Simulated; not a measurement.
Input file for In(F)3(AsH3) (AsF₃H₃In), SMILES [AsH3].[F][In]([F])[F] (of its parts, which are bonded in the computed structure), neutral, multiplicity 1, CAM-B3LYP/def2-SVPD. Geometry: B3LYP-D3(BJ)/def2-SVP. The structure was generated by enumeration; whether it is a known compound was not checked. The def2 effective core potentials stand for the cores of In; spin–orbit coupling is left out.

Input:
```yaml
crystal:
  periodic: [false, false, false]
  atoms:
    - {symbol: In, position_ang: [-0.00000000, -0.00000000, 0.86766862]}
    - {symbol: F, position_ang: [1.68433974, -0.97245400, 1.12431968]}
    - {symbol: F, position_ang: [-1.68433973, -0.97245399, 1.12431970]}
    - {symbol: F, position_ang: [0.00000001, 1.94490801, 1.12431969]}
    - {symbol: As, position_ang: [-0.00000000, -0.00000000, -1.96345391]}
    - {symbol: H, position_ang: [-0.00000000, -1.32368046, -2.69280497]}
    - {symbol: H, position_ang: [1.14634090, 0.66184022, -2.69280497]}
    - {symbol: H, position_ang: [-1.14634090, 0.66184022, -2.69280497]}
basis:
  gaussian:
    orbitals: def2-SVPD
hamiltonian:
  xc: {name: CAM-B3LYP}
```

It prints:

```
WARN dft: RAYON_NUM_THREADS=1 ignored (pool sized by the plan → 1); use --threads N
Functional definition: CAM-B3LYP
integrals: 0.14 GiB planned
1558 factors; their error is unknown
integrals: 0.17 GiB planned
549 factors; integrals over basis functions are off by at most 2.1e-5 eV
mean field: 1.33 GiB planned
mean field evaluation 1: about -74196.0835 eV, gradient 6.9e1 eV
mean field evaluation 2: about -74182.6137 eV, gradient 1.2e2 eV
mean field evaluation 4: about -74204.2995 eV, gradient 2.4e0 eV
mean field evaluation 8: about -74204.3037 eV, gradient 6.9e-2 eV
mean field evaluation 16: about -74204.5796 eV, gradient 3.2e-5 eV
mean field -74204.57956780 eV, -2726.9680014461 hartree, gradient 3.2e-5 eV, S^2 0.000000; 0 other end points of the search recorded, 0 dependent functions left out
reference -74204.57972655 eV, -2726.9680072801 hartree; 42, 42 occupied and 121, 121 virtual orbitals, 1558 factors
Total energy: -74204.57972655 eV, -2726.9680072801 hartree
```

Self-consistency was reached.
